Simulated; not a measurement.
`C[O][SnH]([NH2])[F]` + HCl → `C[O][SnH]([F])[Cl]` + NH₃  (ligand exchange at the Sn–N bond)

Computed with an electronic-structure code on PBE0-D4/def2-TZVP structures; ΔE is electronic, products minus reactants. CCSD(T)/CBS is the MP2 limit (def2-TZVPP, def2-QZVPP) plus CCSD(T) − MP2 in def2-TZVPP, frozen cores. This one scheme is used for every species. Functionals use def2-TZVPP. def2 core potentials past Kr. For Sn outer-core shells are correlated without core-valence functions, which leaves a few kJ/mol of doubt a bond. Each species was taken in one conformer, which may not be the lowest.

```tsv
level	ΔE (kJ/mol)
PBE-D4	-90.2
BLYP-D4	-89.9
PBE0-D4	-92.4
HF/def2-SVP	-102.3
```

What does CCSD(T)/CBS give? (An estimate is asked.)

The program gave: -88.4 kJ/mol. The listed levels differ from it by -1.8, -1.5, -4.0, -13.9 kJ/mol.

Largest T1 diagnostic among the species: 0.014.

Leaving LDA and LC-ωPBE aside and taking each functional with its dispersion term where it has one, the values, not all of them listed here, spread over 8.6 kJ/mol, from B97M-V to CAM-B3LYP-D4. LDA lies +6.0 kJ/mol from PBE without D4. In def2-TZVPP, CCSD(T) changes the Hartree–Fock value by +16.5 kJ/mol (the triples alone add +1.0 kJ/mol) and MP2 changes it by +14.6 kJ/mol.

CCSD(T)/CBS has its own doubt, a few kJ/mol and more with outer-core shells, so smaller differences from it don't rank the levels.

Wall-clock times of runs on species here (2 to 11 atoms): BLYP-D4/def2-TZVPP single point (4 runs), 0.2 to 1.8 s each; PBE0-D4/def2-TZVP vibrational analysis (4 runs), 1.5 s to 2 min each. They ran on 2 to 4 threads of AMD EPYC 7R13 or Intel Xeon 6975P-C (where recorded). Some hosts were shared, and the program was a development build.
